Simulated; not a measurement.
**Nudged elastic band run: BCl2FH3Si**

input.yaml

```yaml
crystal:
  periodic: [false, false, false]
  atoms:
    - { symbol: B, position_ang: [0.053055, 0.003548, -0.621507] }
    - { symbol: Cl, position_ang: [0.059496, 0.047436, 1.13407] }
    - { symbol: Cl, position_ang: [1.549151, -0.014822, -1.5405] }
    - { symbol: F, position_ang: [-1.104545, -0.016646, -1.265358] }
    - { symbol: Si, position_ang: [-0.022147, -0.004498, 5.264527] }
    - { symbol: H, position_ang: [-0.793871, -1.207017, 5.722156] }
    - { symbol: H, position_ang: [1.4045, -0.072005, 5.723916] }
    - { symbol: H, position_ang: [-0.677939, 1.264003, 5.724896] }
magnetization:
  spin_polarized: true
  initial_magnetization: 1
basis:
  gaussian: { orbitals: "6-31G*" }
hamiltonian:
  xc: pbe
neb:
  order_check: false
  images: 9
  f_tol: 0.05
  max_iterations: 60
  final_atoms:
    - { symbol: B, position_ang: [-0.15328278, -0.24848541, -0.0484704] }
    - { symbol: Cl, position_ang: [-0.21124672, 1.73756744, 2.68554756] }
    - { symbol: Cl, position_ang: [1.50916555, -0.06267774, -0.6296937] }
    - { symbol: F, position_ang: [-0.48408403, -1.17167525, 0.83940585] }
    - { symbol: Si, position_ang: [-0.07344198, 0.19919542, 4.08578487] }
    - { symbol: H, position_ang: [-1.11683877, -0.82480592, 3.77066924] }
    - { symbol: H, position_ang: [1.29571503, -0.40003266, 3.98729799] }
    - { symbol: H, position_ang: [-0.2982863, 0.77091313, 5.45165858] }
  initial_path:
    images:
      - { positions_ang: [[0.053055, 0.003548, -0.621507], [0.059496, 0.047436, 1.13407], [1.549151, -0.014822, -1.5405], [-1.104545, -0.016646, -1.265358], [-0.022147, -0.004498, 5.264527], [-0.793871, -1.207017, 5.722156], [1.4045, -0.072005, 5.723916], [-0.677939, 1.264003, 5.724896]] }
      - { positions_ang: [[0.04237861, 0.0026523, -0.49720404], [0.04758621, 0.03792097, 1.32925752], [1.56139124, -0.01219001, -1.41844023], [-1.11233852, -0.01349809, -1.14425516], [-0.01766508, -0.00344396, 5.11962309], [-0.78380664, -1.19700724, 5.58331245], [1.39860209, -0.07045833, 5.58458347], [-0.66844791, 1.25602337, 5.58532291]] }
      - { positions_ang: [[0.03170222, 0.00175659, -0.37290109], [0.03567642, 0.02840593, 1.52444505], [1.57363149, -0.00955803, -1.29638047], [-1.12013205, -0.01035017, -1.02315233], [-0.01318316, -0.00238992, 4.97471917], [-0.77374228, -1.18699748, 5.44446891], [1.39270417, -0.06891166, 5.44525094], [-0.65895682, 1.24804373, 5.44574983]] }
      - { positions_ang: [[0.02102583, 0.00086089, -0.24859813], [0.02376663, 0.0188909, 1.71963257], [1.58587173, -0.00692604, -1.1743207], [-1.12792557, -0.00720226, -0.90204949], [-0.00870124, -0.00133588, 4.82981526], [-0.76367792, -1.17698772, 5.30562536], [1.38680626, -0.06736499, 5.3059184], [-0.64946572, 1.2400641, 5.30617674]] }
      - { positions_ang: [[0.01034944, -3.482e-05, -0.12429517], [0.01185684, 0.00937586, 1.91482009], [1.59811198, -0.00429405, -1.05226094], [-1.13571909, -0.00405435, -0.78094666], [-0.00421932, -0.00028184, 4.68491134], [-0.75361356, -1.16697796, 5.16678181], [1.38090834, -0.06581832, 5.16658587], [-0.63997463, 1.23208447, 5.16660365]] }
      - { positions_ang: [[-0.00032695, -0.00093052, 7.78e-06], [-5.295e-05, -0.00013917, 2.11000762], [1.61035222, -0.00166206, -0.93020117], [-1.14351262, -0.00090644, -0.65984382], [0.0002626, 0.0007722, 4.54000743], [-0.7435492, -1.1569682, 5.02793826], [1.37501043, -0.06427164, 5.02725334], [-0.63048354, 1.22410483, 5.02703056]] }
      - { positions_ang: [[-0.03091812, -0.0504415, -0.00968785], [-0.0422917, 0.34740215, 2.22511561], [1.59011489, -0.0138652, -0.87009968], [-1.0116269, -0.2350602, -0.35999389], [-0.01447831, 0.04045684, 4.44916292], [-0.81820711, -1.09053574, 4.77648446], [1.35915135, -0.13142385, 4.81926227], [-0.56404409, 1.13346649, 5.11195617]] }
      - { positions_ang: [[-0.06150928, -0.09995248, -0.01938349], [-0.08453046, 0.69494347, 2.3402236], [1.56987756, -0.02606834, -0.80999818], [-0.87974118, -0.46921396, -0.06014396], [-0.02921923, 0.08014149, 4.35831841], [-0.89286503, -1.02410329, 4.52503066], [1.34329227, -0.19857605, 4.6112712], [-0.49760464, 1.04282815, 5.19688177]] }
      - { positions_ang: [[-0.09210045, -0.14946345, -0.02907913], [-0.12676921, 1.04248479, 2.45533158], [1.54964022, -0.03827147, -0.74989669], [-0.74785547, -0.70336772, 0.23970598], [-0.04396014, 0.11982613, 4.2674739], [-0.96752294, -0.95767083, 4.27357685], [1.32743319, -0.26572825, 4.40328013], [-0.4311652, 0.95218981, 5.28180738]] }
      - { positions_ang: [[-0.12269161, -0.19897443, -0.03877476], [-0.16900797, 1.39002612, 2.57043957], [1.52940289, -0.05047461, -0.68979519], [-0.61596975, -0.93752149, 0.53955591], [-0.05870106, 0.15951078, 4.17662939], [-1.04218085, -0.89123838, 4.02212305], [1.31157411, -0.33288046, 4.19528906], [-0.36472575, 0.86155147, 5.36673298]] }
      - { positions_ang: [[-0.15328278, -0.24848541, -0.0484704], [-0.21124672, 1.73756744, 2.68554756], [1.50916555, -0.06267774, -0.6296937], [-0.48408403, -1.17167525, 0.83940585], [-0.07344198, 0.19919542, 4.08578487], [-1.11683877, -0.82480592, 3.77066924], [1.29571503, -0.40003266, 3.98729799], [-0.2982863, 0.77091313, 5.45165858]] }
```

Launched with:

```bash
$ dft run input.yaml --threads 4 --pin off --max-ram 5120MiB --backend cpu --events-out ev --progress --plain --runs-dir out
```

Output, in part (warnings, iteration lines):

```
NEB end point (image 0): max|allowed force component| = 1.025e-2 eV/Å (the criterion of neb.relax_end_points is 1.000e-2)
WARN: NEB end point (image 10): max|allowed force component| = 1.806e-1 eV/Å (the criterion of neb.relax_end_points is 1.000e-2). That is over neb.f_tol: it is no minimum, so the barrier can be far off. Relax it first
NEB iter   1: max|band force component| = 7.305e1 eV/Å  barrier→ = 12.2821 eV  barrier← = 11.6293 eV  Δτ_max = 0.2000 Å  (316 SCF iters)
NEB iter   2: max|band force component| = 3.325e1 eV/Å  barrier→ = 6.6198 eV  barrier← = 5.9670 eV  Δτ_max = 0.2000 Å  (305 SCF iters)
NEB iter   3: max|band force component| = 1.739e1 eV/Å  barrier→ = 3.0717 eV  barrier← = 2.4189 eV  Δτ_max = 0.2000 Å  (306 SCF iters)
NEB iter   4: max|band force component| = 8.014e0 eV/Å  barrier→ = 1.3624 eV  barrier← = 0.7096 eV  Δτ_max = 0.1970 Å  (314 SCF iters)
NEB iter   5: max|band force component| = 3.270e0 eV/Å  barrier→ = 0.9363 eV  barrier← = 0.2835 eV  Δτ_max = 0.1017 Å  (307 SCF iters)
NEB iter   6: max|band force component| = 2.236e0 eV/Å  barrier→ = 0.8603 eV  barrier← = 0.2075 eV  Δτ_max = 0.1020 Å  (284 SCF iters)
NEB iter   7: max|band force component| = 3.337e0 eV/Å  barrier→ = 0.8396 eV  barrier← = 0.1868 eV  Δτ_max = 0.0502 Å  (278 SCF iters)
NEB iter   8: max|band force component| = 1.224e0 eV/Å  barrier→ = 0.7986 eV  barrier← = 0.1458 eV  Δτ_max = 0.1005 Å  (274 SCF iters)
NEB iter   9: max|band force component| = 1.054e0 eV/Å  barrier→ = 0.7647 eV  barrier← = 0.1119 eV  Δτ_max = 0.1004 Å  (281 SCF iters)
NEB iter  10: max|band force component| = 1.390e0 eV/Å  barrier→ = 0.8695 eV  barrier← = 0.2167 eV  Δτ_max = 0.0502 Å  (280 SCF iters)
NEB iter  11: max|band force component| = 5.403e-1 eV/Å  barrier→ = 0.8575 eV  barrier← = 0.2047 eV  Δτ_max = 0.0502 Å  (273 SCF iters)
NEB iter  12: max|band force component| = 1.306e0 eV/Å  barrier→ = 0.8580 eV  barrier← = 0.2053 eV  Δτ_max = 0.0251 Å  (275 SCF iters)
NEB iter  13: max|band force component| = 8.697e-1 eV/Å  barrier→ = 0.8394 eV  barrier← = 0.1866 eV  CI = image 5  Δτ_max = 0.0251 Å  (277 SCF iters)
NEB iter  14: max|band force component| = 6.644e-1 eV/Å  barrier→ = 0.8570 eV  barrier← = 0.2042 eV  CI = image 5  Δτ_max = 0.0504 Å  (282 SCF iters)
NEB iter  15: max|band force component| = 8.347e-1 eV/Å  barrier→ = 0.8708 eV  barrier← = 0.2180 eV  CI = image 5  Δτ_max = 0.0250 Å  (275 SCF iters)
NEB iter  16: max|band force component| = 2.324e-1 eV/Å  barrier→ = 0.8723 eV  barrier← = 0.2196 eV  CI = image 5  Δτ_max = 0.0501 Å  (260 SCF iters)
NEB iter  17: max|band force component| = 2.893e-1 eV/Å  barrier→ = 0.8733 eV  barrier← = 0.2205 eV  CI = image 5  Δτ_max = 0.0251 Å  (278 SCF iters)
NEB iter  18: max|band force component| = 2.419e-1 eV/Å  barrier→ = 0.8759 eV  barrier← = 0.2231 eV  CI = image 5  Δτ_max = 0.0126 Å  (277 SCF iters)
NEB iter  19: max|band force component| = 2.129e-1 eV/Å  barrier→ = 0.8763 eV  barrier← = 0.2235 eV  CI = image 5  Δτ_max = 0.0063 Å  (282 SCF iters)
NEB iter  20: max|band force component| = 2.151e-1 eV/Å  barrier→ = 0.8759 eV  barrier← = 0.2231 eV  CI = image 5  Δτ_max = 0.0031 Å  (249 SCF iters)
NEB iter  21: max|band force component| = 2.200e-1 eV/Å  barrier→ = 0.8757 eV  barrier← = 0.2230 eV  CI = image 5  Δτ_max = 0.0063 Å  (219 SCF iters)
NEB iter  22: max|band force component| = 2.019e-1 eV/Å  barrier→ = 0.8755 eV  barrier← = 0.2227 eV  CI = image 5  Δτ_max = 0.0063 Å  (237 SCF iters)
NEB iter  23: max|band force component| = 1.970e-1 eV/Å  barrier→ = 0.8753 eV  barrier← = 0.2225 eV  CI = image 5  Δτ_max = 0.0063 Å  (235 SCF iters)
NEB iter  24: max|band force component| = 1.860e-1 eV/Å  barrier→ = 0.8752 eV  barrier← = 0.2225 eV  CI = image 5  Δτ_max = 0.0125 Å  (233 SCF iters)
NEB iter  25: max|band force component| = 2.692e-1 eV/Å  barrier→ = 0.8751 eV  barrier← = 0.2223 eV  CI = image 5  Δτ_max = 0.0063 Å  (272 SCF iters)
NEB iter  26: max|band force component| = 1.599e-1 eV/Å  barrier→ = 0.8751 eV  barrier← = 0.2223 eV  CI = image 5  Δτ_max = 0.0125 Å  (241 SCF iters)
NEB iter  27: max|band force component| = 2.219e-1 eV/Å  barrier→ = 0.8750 eV  barrier← = 0.2222 eV  CI = image 5  Δτ_max = 0.0063 Å  (274 SCF iters)
NEB iter  28: max|band force component| = 1.472e-1 eV/Å  barrier→ = 0.8750 eV  barrier← = 0.2222 eV  CI = image 5  Δτ_max = 0.0125 Å  (238 SCF iters)
NEB iter  29: max|band force component| = 1.435e-1 eV/Å  barrier→ = 0.8750 eV  barrier← = 0.2222 eV  CI = image 5  Δτ_max = 0.0125 Å  (258 SCF iters)
NEB iter  30: max|band force component| = 1.682e-1 eV/Å  barrier→ = 0.8750 eV  barrier← = 0.2222 eV  CI = image 5  Δτ_max = 0.0063 Å  (256 SCF iters)
NEB iter  31: max|band force component| = 1.598e-1 eV/Å  barrier→ = 0.8750 eV  barrier← = 0.2222 eV  CI = image 5  Δτ_max = 0.0125 Å  (222 SCF iters)
NEB iter  32: max|band force component| = 1.592e-1 eV/Å  barrier→ = 0.8750 eV  barrier← = 0.2222 eV  CI = image 5  Δτ_max = 0.0125 Å  (252 SCF iters)
NEB iter  33: max|band force component| = 1.563e-1 eV/Å  barrier→ = 0.8749 eV  barrier← = 0.2222 eV  CI = image 5  Δτ_max = 0.0063 Å  (254 SCF iters)
NEB iter  34: max|band force component| = 1.518e-1 eV/Å  barrier→ = 0.8749 eV  barrier← = 0.2222 eV  CI = image 5  Δτ_max = 0.0031 Å  (233 SCF iters)
NEB iter  35: max|band force component| = 1.504e-1 eV/Å  barrier→ = 0.8749 eV  barrier← = 0.2222 eV  CI = image 5  Δτ_max = 0.0063 Å  (219 SCF iters)
NEB iter  36: max|band force component| = 1.462e-1 eV/Å  barrier→ = 0.8749 eV  barrier← = 0.2222 eV  CI = image 5  Δτ_max = 0.0031 Å  (232 SCF iters)
NEB iter  37: max|band force component| = 1.441e-1 eV/Å  barrier→ = 0.8749 eV  barrier← = 0.2222 eV  CI = image 5  Δτ_max = 0.0063 Å  (216 SCF iters)
NEB iter  38: max|band force component| = 1.412e-1 eV/Å  barrier→ = 0.8749 eV  barrier← = 0.2222 eV  CI = image 5  Δτ_max = 0.0125 Å  (216 SCF iters)
NEB iter  39: max|band force component| = 1.360e-1 eV/Å  barrier→ = 0.8749 eV  barrier← = 0.2222 eV  CI = image 5  Δτ_max = 0.0063 Å  (250 SCF iters)
NEB iter  40: max|band force component| = 1.634e-1 eV/Å  barrier→ = 0.8749 eV  barrier← = 0.2222 eV  CI = image 5  Δτ_max = 0.0031 Å  (236 SCF iters)
NEB iter  41: max|band force component| = 1.302e-1 eV/Å  barrier→ = 0.8749 eV  barrier← = 0.2222 eV  CI = image 5  Δτ_max = 0.0031 Å  (214 SCF iters)
NEB iter  42: max|band force component| = 1.282e-1 eV/Å  barrier→ = 0.8749 eV  barrier← = 0.2222 eV  CI = image 5  Δτ_max = 0.0031 Å  (212 SCF iters)
NEB iter  43: max|band force component| = 1.260e-1 eV/Å  barrier→ = 0.8749 eV  barrier← = 0.2222 eV  CI = image 5  Δτ_max = 0.0031 Å  (209 SCF iters)
NEB iter  44: max|band force component| = 1.251e-1 eV/Å  barrier→ = 0.8749 eV  barrier← = 0.2222 eV  CI = image 5  Δτ_max = 0.0031 Å  (214 SCF iters)
NEB iter  45: max|band force component| = 1.250e-1 eV/Å  barrier→ = 0.8749 eV  barrier← = 0.2222 eV  CI = image 5  Δτ_max = 0.0063 Å  (214 SCF iters)
NEB iter  46: max|band force component| = 1.209e-1 eV/Å  barrier→ = 0.8749 eV  barrier← = 0.2222 eV  CI = image 5  Δτ_max = 0.0031 Å  (238 SCF iters)
NEB iter  47: max|band force component| = 1.218e-1 eV/Å  barrier→ = 0.8749 eV  barrier← = 0.2221 eV  CI = image 5  Δτ_max = 0.0063 Å  (213 SCF iters)
NEB iter  48: max|band force component| = 1.209e-1 eV/Å  barrier→ = 0.8749 eV  barrier← = 0.2221 eV  CI = image 5  Δτ_max = 0.0125 Å  (220 SCF iters)
NEB iter  49: max|band force component| = 3.199e-1 eV/Å  barrier→ = 0.8749 eV  barrier← = 0.2221 eV  CI = image 5  Δτ_max = 0.0063 Å  (247 SCF iters)
NEB iter  50: max|band force component| = 1.473e-1 eV/Å  barrier→ = 0.8749 eV  barrier← = 0.2221 eV  CI = image 5  Δτ_max = 0.0063 Å  (233 SCF iters)
NEB iter  51: max|band force component| = 1.083e-1 eV/Å  barrier→ = 0.8749 eV  barrier← = 0.2221 eV  CI = image 5  Δτ_max = 0.0031 Å  (238 SCF iters)
NEB iter  52: max|band force component| = 1.065e-1 eV/Å  barrier→ = 0.8749 eV  barrier← = 0.2221 eV  CI = image 5  Δτ_max = 0.0016 Å  (206 SCF iters)
NEB iter  53: max|band force component| = 1.065e-1 eV/Å  barrier→ = 0.8749 eV  barrier← = 0.2221 eV  CI = image 5  Δτ_max = 0.0031 Å  (200 SCF iters)
NEB iter  54: max|band force component| = 1.064e-1 eV/Å  barrier→ = 0.8749 eV  barrier← = 0.2221 eV  CI = image 5  Δτ_max = 0.0063 Å  (209 SCF iters)
NEB iter  55: max|band force component| = 2.131e-1 eV/Å  barrier→ = 0.8749 eV  barrier← = 0.2221 eV  CI = image 5  Δτ_max = 0.0031 Å  (229 SCF iters)
NEB iter  56: max|band force component| = 1.204e-1 eV/Å  barrier→ = 0.8749 eV  barrier← = 0.2221 eV  CI = image 5  Δτ_max = 0.0031 Å  (211 SCF iters)
NEB iter  57: max|band force component| = 1.011e-1 eV/Å  barrier→ = 0.8749 eV  barrier← = 0.2221 eV  CI = image 5  Δτ_max = 0.0063 Å  (208 SCF iters)
NEB iter  58: max|band force component| = 1.213e-1 eV/Å  barrier→ = 0.8749 eV  barrier← = 0.2221 eV  CI = image 5  Δτ_max = 0.0031 Å  (230 SCF iters)
NEB iter  59: max|band force component| = 1.007e-1 eV/Å  barrier→ = 0.8749 eV  barrier← = 0.2221 eV  CI = image 5  Δτ_max = 0.0031 Å  (212 SCF iters)
NEB iter  60: max|band force component| = 9.988e-2 eV/Å  barrier→ = 0.8749 eV  barrier← = 0.2221 eV  CI = image 5  Δτ_max = 0.0063 Å  (215 SCF iters)
Error: NEB band did not converge after 60 iterations: max|band force component| = 9.99e-2 eV/Å (threshold 5.0e-2); raise `neb.max_iterations` in a new run, which can start from the last band evaluated (`neb.initial_path`, with `crystal.atoms` and `neb.final_atoms` set to its first and last images), …
```

It did not converge within its limit. The band didn't meet its force threshold, so its energies are provisional: the largest band force was still 0.10 eV/Å, and over the last iterations the top stayed at 0.87 eV. The end points aren't both relaxed to the band's threshold either.

Final band (atoms are numbered from 1 in the order of the input):

| image | path coordinate (Å) | energy (kcal/mol) | B1–Cl2 (Å) | Cl2–Si5 (Å) |
| --- | --- | --- | --- | --- |
| 0 | 0.00 | 0.0 | 1.76 | 4.13 |
| 1 | 0.82 | 0.1 | 1.76 | 3.89 |
| 2 | 1.64 | 0.3 | 1.76 | 3.64 |
| 3 | 2.46 | 1.0 | 1.76 | 3.40 |
| 4 | 3.30 | 3.6 | 1.76 | 3.14 |
| 5 | 4.12 | 20.2 | 2.12 | 2.26 |
| 6 | 4.63 | 16.5 | 2.76 | 2.10 |
| 7 | 5.14 | 15.8 | 3.19 | 2.09 |
| 8 | 5.65 | 15.6 | 3.28 | 2.09 |
| 9 | 6.16 | 15.3 | 3.33 | 2.09 |
| 10 | 6.67 | 15.1 | 3.38 | 2.08 |

Time of the run: 12 min on 4 threads of Arm Neoverse V1, on a shared host, peak memory 0.17 GiB.
